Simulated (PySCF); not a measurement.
Al₂F₄H₂O₂, neutral, multiplicity 1. Atoms are numbered in the order given.

```xyz
10

Al     0.0000     0.0000     1.3998
Al     0.0000     0.0000    -1.3998
O     -1.1906     0.0000     0.0000
H     -2.1532     0.0000     0.0000
F      0.0000     1.4193     2.2597
F      0.0000    -1.4193     2.2597
O      1.1906     0.0000     0.0000
H      2.1532     0.0000     0.0000
F      0.0000     1.4193    -2.2597
F      0.0000    -1.4193    -2.2597
```

Geometry: B3LYP-D3(BJ)/def2-SVP. A frequency run showed that this geometry is not a minimum. The isomer is the one that the SMILES or the coordinates give; other isomers of the formula were not compared. The values are those of a single conformer.

Calculation: PySCF with PBE0/pcSseg-1.

GIAO shieldings, no solvent; atoms alike by connectivity are averaged. δ = σ(ref) − σ: ¹⁷O against H2O (σ = 334.2 ppm); ¹H against TMS (σ = 31.56 ppm); ¹⁹F against CFCl3 (σ = 167.2 ppm), references at their B3LYP-D3(BJ)/def2-TZVP geometries, non-relativistic.

| atoms | nucleus | count | δ (ppm) |
|---|---|---|---|
| O3, O7 | ¹⁷O | 2 | 21.9 |
| H4, H8 | ¹H | 2 | 2.73 |
| F5, F6, F9, F10 | ¹⁹F | 4 | … |

Q: What belongs in the gaps? (An estimate is asked for; the answer gives what the named calculation found.)

A: 
- F5, F6, F9, F10, δ (ppm): -212.7
